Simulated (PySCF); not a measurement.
This PySCF input asks for the NMR shieldings of `N#CC[Si@@H]([GeH3])C[SiH3]`, C$_{3}$H$_{11}$GeNSi$_{2}$; the geometry comes from GFN2-xTB.

```python
import basis_set_exchange as bse
import numpy as np
from pyscf import gto, dft
from pyscf.prop import nmr

atoms = """
N    -3.350424   -1.371615    0.877118
C    -2.241394   -1.455944    0.604466
C    -0.868588   -1.503207    0.227468
Si   -0.560974   -0.190434   -1.148154
Ge   -1.327379    1.884101   -0.372311
C     1.302492   -0.176145   -1.532350
Si    2.467167    0.053281   -0.042683
H    -0.254740   -1.280909    1.101680
H    -0.623235   -2.506338   -0.120171
H    -1.319114   -0.635185   -2.332441
H    -2.223706    2.611018   -1.328542
H    -2.106942    1.841039    0.902983
H    -0.244323    2.888685   -0.097265
H     1.573137   -1.093213   -2.054676
H     1.480058    0.635769   -2.237296
H     2.490227   -1.188768    0.737823
H     1.980317    1.151294    0.797605
H     3.818662    0.342889   -0.524430
"""
names = dict.fromkeys(["N", "C", "Si", "Ge", "H"], "pcSseg-1")
basis = {el: gto.basis.parse(bse.get_basis(n, elements=[el], fmt="nwchem")) for el, n in names.items()}
mol = gto.M(atom=atoms, basis=basis, charge=0, verbose=0)
mf = dft.RKS(mol, xc="PBE0")
mf.grids.level = 2
mf.grids.alignment = dft.numint.BLKSIZE   # the property module wants whole blocks of grid points
mf.conv_tol = 1e-9
mf.kernel()

calc = nmr.RKS(mf)   # GIAO
C = mf.mo_coeff
Co = C[:, mf.mo_occ > 0]
resp = mf.gen_response(singlet=True, hermi=2)
def vind(x):   # induced exchange potential for any number of trial vectors
    d = np.einsum("pi,xij,qj->xpq", C, 2 * x.reshape(-1, C.shape[1], Co.shape[1]), Co, optimize=True)
    return np.einsum("xpq,pi,qj->xij", resp(d - d.transpose(0, 2, 1)), C, Co, optimize=True).ravel()
mo1, _ = nmr.rhf.solve_mo1(calc, with_cphf=vind)
sigma = calc.kernel(mo1)
for i, s in enumerate(sigma):   # ppm
    print("%2d %-2s %9.2f" % (i, mol.atom_pure_symbol(i), np.trace(s) / 3))
```

Problem. What does it print?

Solution. 
```
 0 N     -30.49
 1 C      64.20
 2 C     186.85
 3 Si    376.87
 4 Ge   1712.02
 5 C     196.98
 6 Si    426.49
 7 H      30.10
 8 H      30.00
 9 H      26.80
10 H      28.50
11 H      28.28
12 H      28.60
13 H      31.52
14 H      31.85
15 H      27.89
16 H      27.72
17 H      27.62
```

These numbers come from an equivalent density-fitted implementation of the same equations, which agrees with the script to about 0.01 ppm for H and up to a few tenths of a ppm for heavy atoms, so last digits may differ.

Relativistic effects, spin–orbit coupling among them, are left out; they matter for Ge and for the light atoms bonded to it.

Size and cost of the density-fitted run: 212 basis functions, 81 s wall time on 1 thread of an Arm Neoverse N1, shared host; peak memory 1 GiB.
